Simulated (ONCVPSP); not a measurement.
## Logarithmic derivatives: berkelium (Bk), ONCV

```json
{"Element": "berkelium (Bk)", "Generator": "ONCVPSP 4.0.1", "Type": "optimised norm-conserving Vanderbilt (ONCV)", "Functional": "PBE", "Relativity": "scalar-relativistic", "Frozen core": "[Rn]", "Valence charge": "11", "Reference configuration": "5f9 6d0.5 7s1.5", "Partial waves": "7s: rc 3.15 bohr, ncon 4, nbas 8, qcut 2 1/bohr, 2 projectors, debl 2.3 Ha; p scattering state at 0.37 Ha: rc 3.05 bohr, ncon 5, nbas 8, qcut 2.3 1/bohr, 2 projectors, debl 0.9 Ha; 6d: rc 4.00 bohr, ncon 4, nbas 9, qcut 4.7 1/bohr, 2 projectors, debl 1.9 Ha; 5f: rc 1.70 bohr, ncon 3, nbas 8, qcut 11.2 1/bohr, 2 projectors, debl 2.8 Ha", "Local potential": "polynomial inside 1.05 bohr (lpopt 5, dvloc0 3 Ha)", "Core correction": "Teter function, fcfact 3, rcfact 1.15"}
```

The phase is arctan(r·R′/R) of the radial function R(r), unwrapped; energies in Ha, scanned from -2 to 5 Ha. A pole is an energy at which the radial function vanishes at the test radius. The pseudo phase is shifted by a multiple of π to meet the all-electron one at the reference energy, and phase errors are pseudo minus all-electron; the curves can meet again beyond the range given. Levels narrower than the energy grid can be missing from the lists of poles. Where the grid stepped over a known ghost or core level, its pole and its step of π were put in at the level’s energy.

Problem. For each channel, where are the poles, and over which energies does the pseudopotential scatter like the atom?

Solution.

```tsv
channel	radius (bohr)	reference energy (Ha)	poles, all-electron	poles, pseudo	unbroken range about the reference energy with phases within 0.05 rad	phase error 1 Ha above the reference energy (rad)
s	3.20	-0.14	0.78, 4.11	-0.57, 0.78, 3.65	-0.5 to 3.7	-0.001
p	3.09	0.37	-0.80, 1.80	-0.66, 1.81	-0.5 to 2.9	+0.000
d	4.07	-0.03	0.12, 1.44, 3.64	0.12, 1.44, 3.70	below 4.6	+0.001
f	1.73	-0.13	0.40	0.40	the whole range	+0.000
```

Note: ghosts flagged at negative energy: s at -291.5 eV, s at -15.5 eV, p at -19.6 eV; GHOST(+) flagged for p at 7.7 eV, d at 160.0 eV. A true bound ghost makes a file unfit for plane-wave use.

Phases in the d channel:

```
E (Ha)  all-electron  pseudo
 -1.98         1.429   1.429
 -1.62         1.411   1.411
 -1.26         1.385   1.386
 -0.90         1.342   1.342
 -0.54         1.246   1.246
 -0.18         0.613   0.613
  0.18        -1.657  -1.656
  0.54        -2.800  -2.785
  0.90        -4.482  -4.480
  1.26        -4.663  -4.662
  1.62        -4.757  -4.757
  1.98        -4.888  -4.888
  2.34        -6.038  -6.000
  2.70        -7.643  -7.635
  3.06        -7.774  -7.769
  3.42        -7.829  -7.824
  3.78        -7.870  -7.862
  4.14        -7.915  -7.900
  4.50        -7.998  -7.960
  4.86        -8.502  -8.185
```

The ONCVPSP run behind this took 10 s of wall time on one thread (processor not recorded).
